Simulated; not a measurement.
Program: an electronic-structure code. Geometries: PBE0-D4/def2-TZVP. ΔE: electronic, gas phase. CBS: MP2 limit from def2 TZ/QZ plus the TZ coupled-cluster correction, frozen cores. DFT in def2-TZVPP. For Se outer-core shells are correlated without core-valence functions, which leaves a few kJ/mol of doubt a bond. Scalar relativity is left out up to krypton. Each species was taken in one conformer, which may not be the lowest.

Reaction (substitution at a C–N bond): `C/N=C\[Se]C` + `FC1BN1` → `CN1BC1F` + `C[Se]C=N`

```csv
level,ΔE (eV)
PBE-D4,0.04
PBE0-D4,0.02
ωB97M-V,0.00
HF/def2-TZVPP,-0.08
SCS-MP2/def2-TZVPP,0.00
CCSD(T)/def2-TZVPP,0.02
HF/def2-QZVPP,-0.09
MP2/CBS(def2),0.05
```

What does CCSD(T)/CBS give? (Estimate.)

The calculation gave: +0.03 eV. The listed levels differ from it by 0.01, -0.01, -0.03, -0.11, -0.03, -0.01, -0.12, 0.02 eV.

Largest T1 diagnostic among the species: 0.014.

In def2-TZVPP, CCSD(T) changes the Hartree–Fock value by +0.10 eV (the triples alone add +0.02 eV) and MP2 changes it by +0.12 eV.

CCSD(T)/CBS has its own doubt, a few kJ/mol and more with outer-core shells, so smaller differences from it don't rank the levels.

Wall-clock times of runs on species here (7 to 12 atoms): PBE-D4/def2-TZVPP single point (4 runs), 1.2 to 9 s each; CCSD(T)/def2-TZVPP single point (4 runs), 32 s to 6.2 min each. They ran on 2 to 4 threads of various AMD EPYC and Arm Neoverse processors. The hosts were shared, and the program was a development build.
